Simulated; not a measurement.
Results of a calculation; reference values are marked as such.
The francium ion Fr68+, 19 electrons, occupied as [Ar] 3d1 (the NIST ground configuration). Level of theory: Dirac Kohn-Sham, relativistic LDA (MacDonald-Vosko exchange, VWN5 correlation), spin-unpolarised, spherical densities, finite nucleus; open shells fill j = l - 1/2 first; Fermi nuclear charge, rms radius 5.6951 fm (a radial shooting solver on a logarithmic mesh with Libxc functionals).

Spin-orbit splittings of the eigenvalues, e(l+1/2) - e(l-1/2), with zeta = 2 splitting/(2l+1) and mean radii in bohr:

| shell | occ. | splitting (eV) | zeta (eV) | <r> j=l-1/2 | <r> j=l+1/2 |
|---|---|---|---|---|---|
| 2p | 6 | 2906 | 1937 | 0.04997 | 0.05924 |
| 3p | 6 | 761.7 | 507.8 | 0.1416 | 0.1559 |
| 3d | 1 | 170.0 | 67.99 | 0.1330 | 0.1373 |

Timing: the calculation behind this took 0.06 s of wall time on one thread (processor not recorded).
